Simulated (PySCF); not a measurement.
From one molecule to another.

First species: C₇H₉NO.
SMILES with atom numbers: `[CH:1]#[C:2][C:3](=[O:4])[NH:5][CH2:6][CH2:7][CH:8]=[CH2:9]` (hydrogens: H10 on C1; H11 on N5; H12, H13 on C6; H14, H15 on C7; H16 on C8; H17, H18 on C9)

Second species: C5H9NO2Si.
Atom-mapped SMILES: `[CH3:1][C:2](=[O:3])[O:4][CH2:5][C@H:6]([SiH3:7])[C:8]#[N:9]` (hydrogens: H10, H11, H12 on C1; H13, H14 on C5; H15 on C6; H16, H17, H18 on Si7)

Geometry (GFN2-xTB, Å), atoms numbered from 1 in this order:
```xyz
18
C5H9NO2Si angstrom
C      2.681    1.163   -0.528
C      1.938    0.005    0.078
O      2.352   -0.728    0.933
O      0.710   -0.107   -0.453
C     -0.138   -1.126    0.073
C     -1.506   -0.917   -0.559
Si    -1.754    0.980   -0.835
C     -2.539   -1.446    0.274
N     -3.371   -1.843    0.952
H      2.319    1.360   -1.532
H      3.746    0.950   -0.535
H      2.509    2.044    0.088
H     -0.187   -1.024    1.163
H      0.291   -2.110   -0.153
H     -1.558   -1.420   -1.528
H     -3.183    1.174   -1.078
H     -0.980    1.368   -2.009
H     -1.340    1.684    0.374
```

Levels: PBE0/pcSseg-1 for dipole moment, HOMO energy, LUMO energy and HOMO–LUMO gap; GFN2-xTB for rotational constant A and rotational constant C. Geometries: GFN2-xTB. Each species is one conformer at its optimised geometry, gas phase, non-relativistic unless stated. Electronic properties by PySCF.

Dipoles, sizes and rotational constants follow the conformer. The torsions of the flexible species, by atom-mapped SMILES:
- `[CH:1]#[C:2][C:3](=[O:4])[NH:5][CH2:6][CH2:7][CH:8]=[CH2:9]`: C2–C3–N5–C6 178°, C3–N5–C6–C7 -115°, N5–C6–C7–C8 66°, C6–C7–C8–C9 119°
- `[CH3:1][C:2](=[O:3])[O:4][CH2:5][C@H:6]([SiH3:7])[C:8]#[N:9]`: C1–C2–O4–C5 -177°, C2–O4–C5–C6 173°, O4–C5–C6–Si7 -33°

Task: Which of the two has the higher rotational constant C, and by how much?

Result: The first: 0.788 GHz against 0.620 GHz, a difference of 0.168 GHz.

Task: Which of the two has the higher HOMO–LUMO gap, and by how much?

Result: The second: 8.30 eV against 6.51 eV, a difference of 1.79 eV.

Task: Which of the two has the higher LUMO energy, and by how much?

Result: The second: -0.15 eV against -0.86 eV, a difference of 0.71 eV.

Task: Which has the higher HOMO energy?

Result: The first: -7.37 eV against -8.45 eV, a difference of 1.08 eV.

Task: Which has the higher rotational constant A?

Result: The first: 3.115 GHz against 2.466 GHz, a difference of 0.649 GHz.

Task: Which of the two has the higher dipole moment, and by how much?

Result: The second: 4.85 D against 3.90 D, a difference of 0.95 D.

On the first: The dipole equals about 13.0 × 10⁻³⁰ C·m (1 D = 3.33564 × 10⁻³⁰ C·m). A dipole of 3.90 D is allowed in C1, and pure rotational transitions are dipole-allowed.

On the second: The dipole matches unit charges of opposite sign 1.01 Å apart (1 e·Å = 4.8032 D).

Time and hardware: of two timed runs behind this (PBE0/pcSseg-1 NMR shielding; inputs of 18 atoms), the shorter took 34 s of wall time and the longer 98 s, on one thread of Intel Xeon at 2.5 GHz (where recorded). Some hosts were shared with other jobs.
